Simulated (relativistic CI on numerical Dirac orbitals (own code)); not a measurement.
## Bh¹⁴⁺: q coefficients and field-shift factors

Computed by Dirac-Coulomb-Breit CI, KLI orbitals optimised for each configuration, derivatives by finite differences, unscaled Slater integrals, QED left out (own radial code, finite nucleus).

Configurations in the expansion (outside the closed core [Rn]): 5f7.

With x = (α/α₀)² − 1 an excitation energy changes as ω = ω₀ + qx; K = 2q/ω₀ is the relative enhancement. Terms are leading LS components, so labels can repeat. The field-shift factor is F = δν/δ⟨r²⟩ for the transition from the lowest level.

Lowest level 5f7 8S°_7/2.

| Level | ω₀ (cm⁻¹) | q (cm⁻¹) | K | F (GHz/fm²) |
| --- | --- | --- | --- | --- |
| 5f7 8S°_7/2 | 26437.0 | -4043 | -0.306 | 2.83 |
| 5f7 6D°_5/2 | 44570.2 | 8155 | 0.366 | 10.1 |
| 5f7 4H°_9/2 | 47089.5 | 4339 | 0.184 | 9.13 |
| 5f7 6I°_7/2 | 50076.3 | 19490 | 0.778 | 15 |
| 5f7 4K°_17/2 | 53409.5 | 7237 | 0.271 | 11.2 |
| 5f7 6P°_3/2 | 54891.1 | 18150 | 0.661 | 15.3 |
| 5f7 6I°_11/2 | 57023.0 | 10920 | 0.383 | 13.1 |
| 5f7 6I°_13/2 | 60187.9 | 11600 | 0.386 | 13.8 |
| 5f7 6I°_9/2 | 62718.8 | 15010 | 0.479 | 15.4 |
| 5f7 6I°_15/2 | 64089.7 | 19380 | 0.605 | 17.2 |
| 5f7 4D°_7/2 | 66380.1 | 18190 | 0.548 | 17.2 |
| 5f7 6D°_5/2 | 70283.2 | 16080 | 0.458 | 17.1 |
| 5f7 6G°_11/2 | 73393.5 | 11630 | 0.317 | 15.9 |
| 5f7 6D°_9/2 | 76472.0 | 25060 | 0.655 | 21.2 |
| 5f7 6I°_7/2 | 78516.4 | 31350 | 0.799 | 23.8 |
| 5f7 4D°_3/2 | 79063.0 | 18360 | 0.464 | 19.3 |
| 5f7 6H°_13/2 | 79859.2 | 10780 | 0.27 | 16.6 |
| 5f7 6I°_17/2 | 80566.9 | 31500 | 0.782 | 24.2 |
| 5f7 6P°_5/2 | 80716.3 | 34110 | 0.845 | 25.2 |
| 5f7 6I°_11/2 | 82923.9 | 28720 | 0.693 | 23.6 |
| 5f7 6D°_1/2 | 83689.1 | 40130 | 0.959 | 27.7 |
| 5f7 4F°_7/2 | 84928.4 | 18340 | 0.432 | 20.2 |
| 5f7 6D°_3/2 | 85124.0 | 41910 | 0.985 | 28.6 |

At this charge energies of transitions that change n are usually good to better than 1 %, and those within a shell (Δn = 0) to a few per cent. Terms inside the open d or f shell come out 10 to 20 % too wide with unscaled integrals. Levels and lines within the n = 5 or 6 shells can be off by up to 10 % or somewhat more, and those that change n by about 2 %, since core polarisation is missing.
